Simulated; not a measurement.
`BOC([SiH3])[SiH3]` + HI → `[SiH3]C([SiH3])I` + `BO`  (substitution at a C–O bond)

Calculated with an electronic-structure code (gas phase, PBE0-D4/def2-TZVP geometries, no zero-point term in ΔE). CCSD(T)/CBS adds triple-zeta CCSD(T) − MP2 to the extrapolated MP2 energy (def2 sets, frozen cores). This one scheme is used for every species. DFT in def2-TZVPP. B3LYP here is the variant with VWN-RPA as its local correlation; programs differ in this. Elements past krypton have def2 core potentials. For I outer-core shells are correlated without core-valence functions, which leaves a few kJ/mol of doubt a bond. One conformer a species, not always the lowest.

Problem. Is it downhill or uphill in electronic energy at CCSD(T)/CBS, and by how much? (Estimate.)

Solution. The calculation gave: Downhill: ΔE = -84.4 kJ/mol.

Problem. What do these levels give: PBE0-D4, B3LYP-D4, ωB97X-V, ωB97M-V, r2SCAN, HF/def2-TZVPP, MP2/def2-TZVPP, CCSD/def2-TZVPP, HF/def2-QZVPP, MP2/def2-QZVPP, SCS-MP2/def2-QZVPP, CCSD/CBS(def2)? (Best estimate.)

Solution. Computed: PBE0-D4 -72.2, B3LYP-D4 -65.5, ωB97X-V -66.3, ωB97M-V -70.6, r2SCAN -70.3, HF/def2-TZVPP -63.7, MP2/def2-TZVPP -90.6, CCSD/def2-TZVPP -72.8, HF/def2-QZVPP -64.0, MP2/def2-QZVPP -95.8, SCS-MP2/def2-QZVPP -87.8, CCSD/CBS(def2) -81.7 kJ/mol.

Largest T1 diagnostic among the species: 0.014.

In def2-TZVPP, CCSD(T) changes the Hartree–Fock value by −11.8 kJ/mol (the triples alone add −2.6 kJ/mol) and MP2 changes it by −26.9 kJ/mol. The D4 term adds −4.0 kJ/mol with B3LYP and −1.6 kJ/mol with PBE0; it sums over pairs of atoms, weighted by their polarisabilities, and B3LYP, whose exchange is more repulsive, gets the larger term.

Wall-clock times of runs on species here (2 to 14 atoms): PBE0-D4/def2-TZVPP single point (4 runs), 0.35 to 4.6 s each; wB97X-V/def2-TZVPP single point (4 runs), 0.9 to 11 s each; PBE0-D4/def2-TZVP relaxation (4 runs), 2 to 33 s each; CCSD(T)/def2-TZVPP single point (4 runs), 0.8 s to 17 min each. They ran on 2 to 4 threads of Arm Neoverse V2 (where recorded). Some hosts were shared, and the program was a development build.
